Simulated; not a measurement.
Compare A (`C[Si]1(Cl)CC1`) with its isomer B (`[SiH3]C/C=C/Cl`).

Computed with an electronic-structure code on PBE0-D4/def2-TZVP structures; ΔE is electronic, products minus reactants. CBS: MP2 limit from def2 TZ/QZ plus the TZ coupled-cluster correction, frozen cores. Functionals use def2-TZVPP. B3LYP here is the variant with VWN-RPA as its local correlation; programs differ in this. Each species was taken in one conformer, which may not be the lowest.

A:

```xyz
12

C    -1.198   -1.387    0.429
Si    0.312   -0.486   -0.152
Cl    1.756   -1.789   -0.808
C     0.868    1.109    0.545
C     0.269    1.177   -0.906
H    -0.956   -2.058    1.255
H    -1.632   -1.978   -0.380
H    -1.941   -0.664    0.771
H     0.290    1.602    1.321
H     1.929    1.327    0.619
H    -0.672    1.711   -1.006
H     0.975    1.437   -1.688
```

B:

Z-matrix (Å, degrees):
```
Si
C 1 1.889
H 1 1.488 2 110.2
H 1 1.487 2 109.8 3 -119.9
H 1 1.486 2 109.8 3 120.4
C 2 1.488 1 111.5 3 175.0
H 2 1.096 1 107.8 3 53.5
H 2 1.094 1 108.4 3 -62.3
C 6 1.325 2 123.8 1 108.3
H 6 1.087 2 117.5 1 -69.7
Cl 9 1.722 6 123.2 2 -178.0
H 9 1.083 6 123.5 2 1.9
```

Question: Which is lower in electronic energy at CCSD(T)/CBS, and by how much? (Best estimate.)

Answer: Computed: A, by 38.1 kcal/mol.

Question: Give E(B) − E(A) in kcal/mol with HF/def2-TZVPP, PBE0-D4, r2SCAN-D4, B3LYP, ωB97M-V, B2PLYP, CCSD(T)/def2-TZVPP. (An estimate is asked.)

Answer: The calculation gave: HF/def2-TZVPP 32.9, PBE0-D4 40.7, r2SCAN-D4 40.7, B3LYP 34.9, ωB97M-V 40.2, B2PLYP 36.7, CCSD(T)/def2-TZVPP 36.9. None reverses the order clearly.

Largest T1 diagnostic: 0.011.

From PBE to PBE0 (25 % exact exchange), in def2-TZVPP and without D4, E(B) − E(A) moves by +2.2 kcal/mol. In def2-TZVPP, CCSD(T) changes the Hartree–Fock value by +4.0 kcal/mol (the triples alone add −0.2 kcal/mol) and MP2 changes it by +7.6 kcal/mol.

Wall times of runs on species here (12 atoms): PBE0-D4/def2-TZVPP single point (2 runs), 3 to 3.2 s each; r2SCAN-D4/def2-TZVPP single point (2 runs), 4.2 to 4.5 s each; wB97M-V/def2-TZVPP single point (2 runs), 10 to 11 s each; PBE0-D4/def2-TZVP relaxation (2 runs), 18 to 27 s each; CCSD(T)/def2-TZVPP single point (2 runs), 2.3 to 2.6 min each. They ran on 4 threads of AMD EPYC 7B13 or Arm Neoverse V2. The hosts were shared with other jobs. The program was a development build.
